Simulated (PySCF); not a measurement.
Results of a calculation; reference values are marked as such.
## CH9GeOSi2

The system: CH9GeOSi2, a small molecule (built as: Si site whose three back bonds go to OSiH3, CH3, GeH3); neutral, doublet. The structure, one conformer, was relaxed in the gas phase by PBE0-D3(BJ)/def2-SVP. No frequency run checks that it is a minimum.

SMILES: C[Si]([GeH3])O[SiH3]

```xyz
14

Si   -0.493   -0.147    0.935
O     1.105   -0.465    0.573
Si    2.260   -1.053   -0.457
C    -1.608   -1.130   -0.223
Ge   -0.837    2.212    0.747
H     1.759   -2.272   -1.164
H     2.613   -0.019   -1.475
H     3.474   -1.406    0.331
H    -2.665   -0.883   -0.037
H    -1.478   -2.214   -0.074
H    -1.379   -0.899   -1.277
H     0.136    2.969    1.670
H    -2.278    2.573    1.163
H    -0.617    2.720   -0.698
```
Atom numbers follow the order of the file, from 1.

EPR values by unrestricted B3LYP, IGLO-III on C O Si, def2-TZVP-core on Ge, pcH-1 on H (-core: s and p functions uncontracted, three tight s functions added).

**Question.** Predict g and the largest hyperfine couplings. Where does the spin sit?

**Answer.** g = 2.0005, 2.0020, 2.0051. The spin sits on Si1 (82 %, bonded to 1 C + 1 Ge + 1 O) by Mulliken populations.
```csv
atom,isotope,isotropic (MHz),"dipolar, principal values (MHz)"
Si1,29Si,-580.4,"-142.9, 70.6, 72.3"
H14,1H,76.2,"-2.0, -0.4, 2.4"
Ge5,73Ge,-50.5,"-9.0, 3.8, 5.2"
O2,17O,-40.3,"-18.8, 8.9, 9.9"
H11,1H,53.0,"-3.9, 0.2, 3.8"
C4,13C,34.3,"-5.1, -4.1, 9.2"
```

**Question.** How do the isotropic couplings move with BHandHLYP?

**Answer.** Si1 -580.4 to -611.3 MHz, H14 76.2 to 74.0 MHz, Ge5 -50.5 to -50.1 MHz, O2 -40.3 to -42.8 MHz.

Hyperfine couplings lack scalar relativity, which matters from Cu on.

The 2 runs behind this took 7.8 min in all, one thread each of Arm Neoverse V1 on a shared host, launched as `OMP_NUM_THREADS=1 python cluster_run.py task.json out`.
